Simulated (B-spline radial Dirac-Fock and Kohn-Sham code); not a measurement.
# How the binding energies of U⁴²⁺ add up

System: uranium as U⁴²⁺, configuration [Kr] 4d10 4f4; nuclear rms radius 5.8571 fm (A = 238).

Input file task.json (cfg lists n, l and occupation; rrms is the nuclear radius in fm):

```json
{"items": [{
  "Z": 92,
  "q": 42,
  "cfg": [[1, 0, 2], [2, 0, 2], [2, 1, 6], [3, 0, 2], [3, 1, 6], [3, 2, 10], [4, 0, 2], [4, 1, 6], [4, 2, 10], [4, 3, 4]],
  "A": 238,
  "rrms": 5.8571,
  "do": ["binding"]
}]}
```

Command: `python xray_run.py task.json out`

Model: Dirac-Fock ΔSCF + Breit + QED. Program: a B-spline atomic structure program. Correlation and solid-state effects are left out. Energies are counted from the vacuum level.

All terms are in eV, carry their sign (relaxation lowers the binding energy) and add up to the binding energy; ⟨r⟩ is the mean radius of the orbital in the initial state.

```
  subshell  −ε (Koopmans)  relaxation    Breit      QED  binding energy  ⟨r⟩ (bohr)
    K (1s)       118200.0      -77.96  -480.32  -256.18        117385.6       0.014
   L1 (2s)        23690.7      -36.75   -60.54   -42.40         23551.0       0.057
L2 (2p1/2)        22881.7      -42.43   -99.60    -3.34         22736.4       0.046
L3 (2p3/2)        19049.8      -36.53   -53.79    -5.54         18953.9       0.056
   M1 (3s)         7348.6      -13.03   -12.71   -10.11          7312.7       0.146
M2 (3p1/2)         6984.1      -14.32   -20.87    -1.12          6947.8       0.138
M3 (3p3/2)         6081.7      -11.97   -10.82    -1.54          6057.4       0.155
M4 (3d3/2)         5511.5      -14.78    -9.40     0.66          5487.9       0.134
M5 (3d5/2)         5329.7      -13.94    -6.41     0.21          5309.5       0.139
   N1 (4s)         3051.7       -2.48    -3.71    -3.00          3042.5       0.306
N2 (4p1/2)         2885.3       -2.64    -5.95    -0.32          2876.4       0.303
N3 (4p3/2)         2617.0       -2.07    -2.97    -0.46          2611.5       0.332
N4 (4d3/2)         2351.9       -2.34    -2.41     0.18          2347.3       0.322
N5 (4d5/2)         2299.4       -2.14    -1.56     0.05          2295.8       0.331
 N6,7 (4f)         1982.8       -2.64    -0.39     0.14          1979.9       0.307
```

For the deepest level, K (1s), the Breit terms make up -0.409 % of the binding energy, QED -0.218 % and orbital relaxation -0.066 %.

Spin-orbit splittings: 2p 3782.4 eV, 3p 890.4 eV, 3d 178.4 eV, 4p 264.9 eV, 4d 51.54 eV.

Going to the tabulated ground configuration of the next ion removes an electron from N6,7 (4f), computed at 1979.9 eV. NIST lists 1990 ± 100 eV as the ionisation energy of this species (theoretical), +10.08 eV from the computed value, within the stated uncertainty.
